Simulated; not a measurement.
Reactions of `[F][W]([F])([F])(=[S])[Cl]`.

Gas-phase electronic energies from the program, PBE0-D4/def2-TZVP geometries. CCSD(T)/CBS adds triple-zeta CCSD(T) − MP2 to the extrapolated MP2 energy (def2 sets, frozen cores). Functionals use def2-TZVPP. def2 core potentials past Kr. For Br, Ga, Mo, W outer-core shells are correlated without core-valence functions, which leaves a few kJ/mol of doubt a bond. Scalar relativity is left out up to krypton. Each species was taken in one conformer, which may not be the lowest.

```json
{"reaction": "`[F][W]([F])([F])(=[S])[Cl]` + `FBBCl` → `[F][W]([F])(=[S])([Cl])[Cl]` + `FBBF`", "HF/CBS(def2) (eV)": "-0.18", "ωB97X-V (eV)": "-0.10", "CCSD(T)/CBS(def2) (eV)": "-0.23"}
{"reaction": "`[F][W]([F])([F])(=[S])[Cl]` + `[OH][Ga]([Cl])[Br]` → `[OH][W]([F])([F])(=[S])[Cl]` + `[F][Ga]([Cl])[Br]`", "HF/CBS(def2) (eV)": "0.80", "ωB97X-V (eV)": "0.76", "CCSD(T)/CBS(def2) (eV)": "0.66"}
{"reaction": "`[F][W]([F])([F])(=[S])[Cl]` + `O[SiH2]C[SiH](O)O` → `[OH][W]([F])([F])([F])=[S]` + `O[SiH](O)C[SiH2]Cl`", "HF/CBS(def2) (eV)": "-0.05", "ωB97X-V (eV)": "-0.06", "CCSD(T)/CBS(def2) (eV)": "0.02"}
{"reaction": "`[F][W]([F])([F])(=[S])[Cl]` + `C[Si](F)(Cl)[O][AlH2]` → `[F][W]([F])(=[S])([Cl])[Cl]` + `C[Si](F)(F)[O][AlH2]`", "HF/CBS(def2) (eV)": "-0.36", "ωB97X-V (eV)": "-0.22", "CCSD(T)/CBS(def2) (eV)": "-0.41"}
{"reaction": "`[F][W]([F])([F])(=[S])[Cl]` + `[NH]=[Mo](=[NH])([OH])[Cl]` → `[OH][W]([F])([F])(=[S])[Cl]` + `[NH]=[Mo](=[NH])([F])[Cl]`", "HF/CBS(def2) (eV)": "0.76", "ωB97X-V (eV)": "0.67", "CCSD(T)/CBS(def2) (eV)": "0.57"}
{"reaction": "`[F][W]([F])([F])(=[S])[Cl]` + `C#C[SiH](F)Cl` → `[F][W]([F])([F])([F])=[S]` + `C#C[SiH](Cl)Cl`", "HF/CBS(def2) (eV)": "0.31", "ωB97X-V (eV)": "0.19", "CCSD(T)/CBS(def2) (eV)": "0.34"}
```

Largest T1 diagnostic: 0.022, for `[OH][W]([F])([F])(=[S])[Cl]`.

Wall-clock times of runs on species here (4 to 14 atoms): PBE0-D4/def2-TZVPP single point (17 runs), 0.7 to 23 s each on 2 to 4 threads, plus one NVIDIA H100 GPU for 2 of the runs; CCSD(T)/def2-TZVPP single point (17 runs), 6 s to 10 min each on 2 to 4 threads, plus one NVIDIA H100 GPU for 2 of the runs. They ran on various AMD EPYC, Arm Neoverse and Intel Xeon processors (where recorded). Some hosts and some GPUs were shared, so the times are rough. The program was a development build.
